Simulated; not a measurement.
Question: Isoelectronic series with 71 electrons, all held in the configuration [Xe] 4f14 5d1 6s2, which need not be the ground one along the series. Method: Dirac Kohn-Sham, PBE, spin-unpolarised, spherical densities, finite nucleus; open shells fill j = l - 1/2 first; Fermi nuclear charge, rms radius of each element as measured or else 0.836 A^(1/3) + 0.57 fm; computed with a radial shooting solver on a logarithmic mesh with Libxc functionals. Total energies (hartree) and mean radii <r> (bohr):

ion    E (hartree)   5d3/2   6s1/2
Lu     -14579.2060   2.852   3.656
Au8+   -19025.0975   1.195   1.811
Am24+  -30269.7994  0.7071   1.038
Lr32+  -37263.5963  0.5944  0.8590
Rg40+  -45380.6999  0.5135  0.7288

Estimate the row of Fr16+.

Answer: E (hartree) -24229.1415; 5d3/2 0.8791; 6s1/2 1.310.

Time and hardware: 6 timed runs behind this took 0.13 to 0.19 s of wall time each (median 0.14 s), on one thread (processor not recorded).
